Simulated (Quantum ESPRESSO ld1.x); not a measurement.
The neptunium ion Np53+, 40 electrons, occupied as [Kr] 4d4 (the NIST ground configuration).

All-electron calculation, scalar-relativistic Kohn-Sham, LDA (Slater exchange, Perdew-Zunger correlation), spin-polarised, spherical densities, point nucleus; open shells are filled with parallel spins first. Program: ld1.x of Quantum ESPRESSO 7.5.

Energy parts (eV):
total: -725581.6
kinetic: 868359.7
electron-nucleus: -1725303.7
Hartree: 140933.5
exchange-correlation: -9571.2

Orbitals (lengths in bohr, moments of r in powers of bohr):
| orbital | occ. | eigenvalue (eV) | <r^2> |
|---|---|---|---|
| 1s up | 1 | -121946 | 0.0002536 |
| 1s down | 1 | -121946 | 0.0002535 |
| 2s up | 1 | -25172.5 | 0.003780 |
| 2s down | 1 | -25166.5 | 0.003779 |
| 2p up | 3 | -21310.0 | 0.003401 |
| 2p down | 3 | -21304.7 | 0.003400 |
| 3s up | 1 | -8383.21 | 0.02374 |
| 3s down | 1 | -8379.07 | 0.02373 |
| 3p up | 3 | -7306.84 | 0.02537 |
| 3p down | 3 | -7302.37 | 0.02534 |
| 3d up | 5 | -6417.63 | 0.02093 |
| 3d down | 5 | -6412.00 | 0.02091 |
| 4s up | 1 | -3865.17 | 0.09491 |
| 4s down | 1 | -3851.18 | 0.09495 |
| 4p up | 3 | -3472.37 | 0.1053 |
| 4p down | 3 | -3458.64 | 0.1054 |
| 4d up | 4 | -3120.00 | 0.1049 |
| 4d down | 0 | -3106.18 | 0.1051 |
| 5s up | 0 | -2206.15 | 0.2763 |
| 5s down | 0 | -2199.17 | 0.2774 |
| 5p up | 0 | -2027.55 | 0.3065 |
| 5p down | 0 | -2021.25 | 0.3079 |

The highest occupied level is 4d up at -3120.0 eV. The density falls to 0.001 e/bohr^3 at r = 0.83 bohr.

Run time: the run behind this took 0.95 s on one thread (processor not recorded).
